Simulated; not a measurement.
The gradient vanishes at this geometry of H8Si5 (point group C2v).

```xyz
13

Si    -0.9208     2.0416    -0.2170
Si    -1.2836    -1.8374    -0.1985
Si     2.0387    -0.1839     1.4541
Si     2.4241    -0.2295    -0.6129
Si     0.2053    -0.0190     0.0387
H      0.0328     3.1684    -0.0642
H     -1.5539     2.1332    -1.5592
H     -1.9942     2.1855     0.8017
H     -1.9240    -1.8225    -1.5402
H     -0.5553    -3.1199    -0.0342
H     -2.3641    -1.7701     0.8207
H      2.5183    -0.2220     2.8580
H      3.3767    -0.3243    -1.7469
```
Charge 0, spin multiplicity 1.

Task: Minimum or saddle, according to B3LYP (VWN5)/def2-TZVP, restricted?

Result: Minimum. Modes (cm⁻¹): 58, 62, 75, 94, 110, 112, 251, 273, 284, 351, 418, 448, 473, 495, 520, 547, 562, 619, 653, 868, 896, 944, 945, 948, 949, 2192, 2193, 2195, 2198, 2202, 2205, 2216, 2218. Another start of this set ends 23.8 kcal/mol lower at this level ([SiH3][Si@@H]1[SiH]=[SiH][SiH2]1; C1).
